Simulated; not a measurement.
Geometry (Å), basis aug-cc-pVDZ:
```xyz
11

C      1.69085    -0.46144    -0.53550
C      0.84941     0.22497     0.23838
C     -0.46664     0.63470    -0.25274
O     -1.55451    -0.26661     0.53498
H      1.43006    -0.75903    -1.54499
H      2.68197    -0.72520    -0.19068
H      1.13147     0.54232     1.23511
H     -0.65591     0.42427    -1.30100
H     -0.80136     1.62178     0.05099
H     -1.31390    -1.21243     0.52772
H     -2.47797    -0.14826     0.24217
```

Output of a run of the program:

```
WARN dft: RAYON_NUM_THREADS=4 ignored (pool sized by the plan → 4); use --threads N
Functional definition: HF
integrals: 0.47 GiB planned
1520 factors; integrals over basis functions are off by at most 7.1e-4 eV
mean field: 0.66 GiB planned
mean field evaluation 1: about -5226.1612 eV, gradient 5.0e1 eV
mean field evaluation 2: about -5226.1611 eV, gradient 5.0e1 eV
mean field evaluation 4: about -5231.8203 eV, gradient 4.4e0 eV
mean field evaluation 8: about -5231.8789 eV, gradient 3.0e-4 eV
mean field evaluation 16: about -5231.8786 eV, gradient 2.2e-1 eV
mean field -5231.87892629 eV, -192.2680042464 hartree, gradient 1.3e-6 eV, S^2 0.000000; 0 other end points of the search recorded, 0 dependent functions left out
4 core orbitals not correlated
reference -5231.87892629 eV, -192.2680042464 hartree; 12, 12 occupied and 139, 139 virtual orbitals, 1520 factors
densities: 2.79 GiB planned
second order -16.81053014 eV of doubles, -0.00000000 eV of singles
coupled cluster: 1.43 GiB planned
cycle   1  -17.44449383 eV  change   -6.3e-1 eV  update   9.0e-2
cycle   2  -17.89695982 eV  change   -4.5e-1 eV  update   2.7e-2
cycle   3  -17.99972931 eV  change   -1.0e-1 eV  update   1.3e-2
cycle   4  -17.99608116 eV  change    3.6e-3 eV  update   3.6e-3
cycle   5  -17.99636843 eV  change   -2.9e-4 eV  update   1.3e-3
cycle   6  -17.99669493 eV  change   -3.3e-4 eV  update   4.4e-4
cycle   7  -17.99648252 eV  change    2.1e-4 eV  update   1.6e-4
cycle   8  -17.99646108 eV  change    2.1e-5 eV  update   6.8e-5
cycle   9  -17.99648124 eV  change   -2.0e-5 eV  update   2.5e-5
cycle  10  -17.99647547 eV  change    5.8e-6 eV  update   7.9e-6
perturbative correction -0.61286700 eV, -0.0225224470 hartree
the calculation of the forces begins
Total energy: -5250.48826877 eV, -192.9518849686 hartree
Atom 0 at     1.690853    -0.461443    -0.535496 Å, force     0.666498    -0.571524    -0.639861 eV/Å
Atom 1 at     0.849408     0.224969     0.238376 Å, force    -0.427395     0.422468     0.810948 eV/Å
Atom 2 at    -0.466636     0.634705    -0.252737 Å, force    -0.542455    -0.102716     0.002869 eV/Å
Atom 3 at    -1.554515    -0.266605     0.534976 Å, force     0.202609     0.205887     0.179497 eV/Å
Atom 4 at     1.430062    -0.759029    -1.544987 Å, force    -0.137832    -0.136890    -0.476251 eV/Å
Atom 5 at     2.681971    -0.725198    -0.190682 Å, force     0.453265    -0.118261     0.168150 eV/Å
Atom 6 at     1.131471     0.542321     1.235110 Å, force     0.119827     0.140545     0.462287 eV/Å
Atom 7 at    -0.655911     0.424267    -1.300996 Å, force    -0.087190    -0.111401    -0.486506 eV/Å
Atom 8 at    -0.801361     1.621784     0.050993 Å, force    -0.168914     0.429173     0.141544 eV/Å
Atom 9 at    -1.313896    -1.212432     0.527724 Å, force    -0.023642    -0.103605    -0.075600 eV/Å
Atom 10 at    -2.477969    -0.148258     0.242171 Å, force    -0.054771    -0.053676    -0.087077 eV/Å
Dipole moment:    -0.792834    -0.199902    -0.074952 e Å
```

Write an input that produces this run.

This is not unique; one that fits is 
Input:
```yaml
crystal:
  periodic: [false, false, false]
  atoms:
    - {symbol: C, position_ang: [1.69085264, -0.46144252, -0.53549595]}
    - {symbol: C, position_ang: [0.84940803, 0.22496867, 0.23837609]}
    - {symbol: C, position_ang: [-0.46663568, 0.63470500, -0.25273746]}
    - {symbol: O, position_ang: [-1.55451460, -0.26660527, 0.53497634]}
    - {symbol: H, position_ang: [1.43006190, -0.75902949, -1.54498677]}
    - {symbol: H, position_ang: [2.68197121, -0.72519755, -0.19068164]}
    - {symbol: H, position_ang: [1.13147052, 0.54232096, 1.23510990]}
    - {symbol: H, position_ang: [-0.65591085, 0.42426682, -1.30099558]}
    - {symbol: H, position_ang: [-0.80136117, 1.62178434, 0.05099306]}
    - {symbol: H, position_ang: [-1.31389592, -1.21243209, 0.52772379]}
    - {symbol: H, position_ang: [-2.47796867, -0.14825773, 0.24217057]}
basis:
  gaussian:
    orbitals: aug-cc-pVDZ
total_charge: 1
magnetization: {spin_polarized: false}
correlation: {method: ccsd_t, electrons: outside_noble_gas}
output: {forces: true}
```
